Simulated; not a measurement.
Reactions of H₈O₂Si₃, SMILES `O[SiH](O)[SiH2][SiH3]`.

Program: an electronic-structure code. Geometries: PBE0-D4/def2-TZVP. ΔE: electronic, gas phase. CCSD(T)/CBS adds triple-zeta CCSD(T) − MP2 to the extrapolated MP2 energy (def2 sets, frozen cores). This one scheme is used for every species, atoms too. Functionals use def2-TZVPP. No spin–orbit coupling; open shells (•) take unrestricted orbitals. Spin–orbit coupling would lower the free atoms: a little for O, Si. Each species was taken in one conformer, which may not be the lowest.

```csv
reaction,B2PLYP (kJ/mol),r2SCAN-D4 (kJ/mol),CCSD(T)/CBS(def2) (kJ/mol)
`O[SiH](O)[SiH2][SiH3]` + CH₃SH → `CS[SiH2][SiH3]` + `O[SiH2]O`,-61,-56,-60
`O[SiH](O)[SiH2][SiH3]` + `C=O` → `O=C[SiH](O)O` + disilane,3,8,7
`O[SiH](O)[SiH2][SiH3]` + ethylene → `C=C[SiH2][SiH](O)O` + SiH₄,9,15,11
`O[SiH](O)[SiH2][SiH3]` + H₂ → `O[SiH](O)[SiH3]` + SiH₄,-20,-4,-10
`O[SiH](O)[SiH2][SiH3]` → `O[SiH2][SiH2]O[SiH3]`,-66,-52,-61
`O[SiH](O)[SiH2][SiH3]` + `O[SiH](F)S` → `O[SiH](O)S[SiH](O)F` + disilane,-85,-88,-86
`O[SiH](O)[SiH2][SiH3]` + CH₄ → `C[SiH2][SiH](O)O` + SiH₄,20,29,22
`O[SiH](O)[SiH2][SiH3]` → 8 H• + 2 O• + 3 Si•,4231,4297,4318
`O[SiH](O)[SiH2][SiH3]` → `O[SiH](O)[SiH3]` + `[SiH2]`,238,270,246
`O[SiH](O)[SiH2][SiH3]` + H–F → `O[SiH](F)[SiH2][SiH3]` + H₂O,-43,-43,-41
```

Largest T1 diagnostic: 0.015, for `C=O`.

Wall-clock times of runs on species here: PBE0-D4/def2-TZVP vibrational analysis (16 runs), 0.15 s to 4 min each. They ran on 2 to 4 threads of various AMD EPYC, Arm Neoverse and Intel Xeon processors (where recorded), plus one NVIDIA H100 GPU for one of the runs. Some shared hosts and GPUs; development build.
